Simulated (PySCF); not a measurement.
Members of one series of related molecules.

All values: CAM-B3LYP/def2-SVPD (PySCF) at GFN2-xTB geometries, gas phase, one conformer each. Core orbitals are frozen in the response; Δα² is half the sum of the squared differences of the principal polarisabilities.

(1) Rank by polarisability anisotropy Δα, lowest first.
A. `CC#CC#P`
B. `Cc1ccc(C#P)cc1`
C. `[P:1]#[C:2][C:3]1=[CH:4][CH2:5][CH2:6][CH2:7]1` with C3–C4–C5–C6 13°, C4–C5–C6–C7 -20°, C5–C6–C7–C3 20°, C2–C3–C7–C6 168°
D. `[CH3:1][O:2][CH2:3][C:4]#[P:5]` with C1–O2–C3–C4 65°
E. `[N:1]#[C:2][CH2:3][CH2:4][C:5]#[P:6]` with C2–C3–C4–C5 180°
F. `P#Cc1cccs1`

(2) Rank by HOMO–LUMO gap, lowest first.
A. `P#CCc1ccccc1`
B. `CC#CC#P`
C. `P#CC1=CCCC1`
D. `COCC#P`
E. `C(CC#P)C#N`
F. `P#Cc1cccs1`

(3) Rank by mean static polarisability, highest first.
A. `Cc1ccc(C#P)cc1`
B. `C(#N)CCC#P`
C. `CC#CC#P`
D. `COCC#P`
E. `P#CCc1ccccc1`
F. `c1sc(cc1)C#P`

## Answers

(1) D (4.82 Å³), E (8.54 Å³), C (11.93 Å³), F (14.82 Å³), A (15.61 Å³), B (18.34 Å³).

(2) F (6.48 eV), C (6.95 eV), B (7.27 eV), A (8.28 eV), D (8.52 eV), E (8.80 eV).

(3) A (18.89 Å³), E (16.83 Å³), F (16.15 Å³), C (12.33 Å³), B (11.10 Å³), D (9.65 Å³).

All values together:

| SMILES | change | formula | μ (D) | HOMO (eV) | LUMO (eV) | α (Å³) | Δα (Å³) | electrons | α per electron (Å³) |
| --- | --- | --- | --- | --- | --- | --- | --- | --- | --- |
| P#CCc1ccccc1 | parent | C8H7P | 1.30 | -8.28 | 0.01 | 16.83 | 6.82 | 70 | 0.240 |
| N#CCCC#P | benzyl replaced by C2H4CN | C4H4NP | 2.95 | -9.19 | -0.39 | 11.10 | 8.54 | 50 | 0.222 |
| Cc1ccc(C#P)cc1 | benzyl replaced by p-tolyl | C8H7P | 2.33 | -7.58 | -0.78 | 18.89 | 18.34 | 70 | 0.270 |
| COCC#P | benzyl replaced by CH2OCH3 | C3H5OP | 1.14 | -8.88 | -0.36 | 9.65 | 4.82 | 46 | 0.210 |
| P#CC1=CCCC1 | benzyl replaced by cyclopentenyl | C6H7P | 1.95 | -7.63 | -0.67 | 14.78 | 11.93 | 58 | 0.255 |
| CC#CC#P | benzyl replaced by propynyl | C4H3P | 2.31 | -8.04 | -0.78 | 12.33 | 15.61 | 42 | 0.293 |
| P#Cc1cccs1 | benzyl replaced by 2-thienyl | C5H3PS | 1.92 | -7.56 | -1.08 | 16.15 | 14.82 | 64 | 0.252 |

Conformers: `[P:1]#[C:2][CH2:3][c:4]1[cH:5][cH:6][cH:7][cH:8][cH:9]1` with C2–C3–C4–C5 -89°; `[N:1]#[C:2][CH2:3][CH2:4][C:5]#[P:6]` with C2–C3–C4–C5 180°; `[CH3:1][O:2][CH2:3][C:4]#[P:5]` with C1–O2–C3–C4 65°; `[P:1]#[C:2][C:3]1=[CH:4][CH2:5][CH2:6][CH2:7]1` with C3–C4–C5–C6 13°, C4–C5–C6–C7 -20°, C5–C6–C7–C3 20°, C2–C3–C7–C6 168°.

**Question.** Give the shifts from the parent, `P#CCc1ccccc1`.

**Answer.** 
| SMILES | change in μ (D) | change in HOMO (eV) | change in LUMO (eV) | change in mean α (Å³) |
| --- | --- | --- | --- | --- |
| N#CCCC#P | +1.65 | -0.91 | -0.40 | -5.73 |
| Cc1ccc(C#P)cc1 | +1.03 | +0.70 | -0.79 | +2.06 |
| COCC#P | -0.16 | -0.60 | -0.37 | -7.18 |
| P#CC1=CCCC1 | +0.65 | +0.65 | -0.68 | -2.05 |
| CC#CC#P | +1.01 | +0.24 | -0.79 | -4.50 |
| P#Cc1cccs1 | +0.62 | +0.72 | -1.09 | -0.68 |

**Question.** How closely does the mean polarisability follow the number of electrons in this set?

**Answer.** The correlation coefficient is 0.91; α per electron runs from 0.210 to 0.293 Å³.

Cost: 7 timed runs behind this (TDDFT CAM-B3LYP/def2-SVPD; inputs of 8 to 16 atoms) needed 9.1 s to 2.4 min of wall time each (median 32 s), on one thread of various Arm Neoverse and Intel Xeon processors (where recorded). Some hosts were shared with other jobs, which can slow a run.
